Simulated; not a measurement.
Trial structure: O3Si3, start arrangement: trigonal prism, atoms in the order Si-O-Si-O-Si-O.

```xyz
6

Si     1.0706     0.0000     0.9272
O      1.0706     0.0000    -0.9272
Si    -0.5353     0.9272     0.9272
O     -0.5353     0.9272    -0.9272
Si    -0.5353    -0.9272     0.9272
O     -0.5353    -0.9272    -0.9272
```
Charge 0, spin multiplicity 1.

Level of theory: PBE-D3(BJ)/def2-TZVP, restricted.

After 32 energy evaluations the energy has fallen by 403.4 kcal/mol and the atoms rearrange to a network that is planar, 6 bonds (2 O with 1 neighbour, 1 O with 2 neighbours, 1 Si with 2 neighbours, 2 Si with 3 neighbours). Against the start: No longer counted as bonds: Si1–Si5 (1.85 → 3.00 Å). Newly counted as bonds: Si1–O6 (2.62 → 1.75 Å). The end point (Cs): minimum.

Final geometry:
```xyz
6

Si     1.1048    -0.1982    -0.3397
O      2.5588    -0.3361    -0.8064
Si    -0.9968     1.0298     0.1658
O     -1.4069     2.5099     0.0591
Si    -1.4159    -1.4446     0.7161
O      0.1560    -1.5609     0.2051
```

Another start of this set ends 76.3 kcal/mol lower at this level (planar, 6 bonds (3 O with 2 neighbours, 3 Si with 2 neighbours); D3h). The multiplicity was held at 1; other spin states were not compared, and one may lie lower. Bonds are judged by distance (1.2 times the sum of covalent radii, 1.32 for bridging hydrogen, 1.5 where pieces are held stiffly; atoms across a flat four-ring of two O, N, S or halogen bridges, and doubly bridged s-block atoms, are not joined).
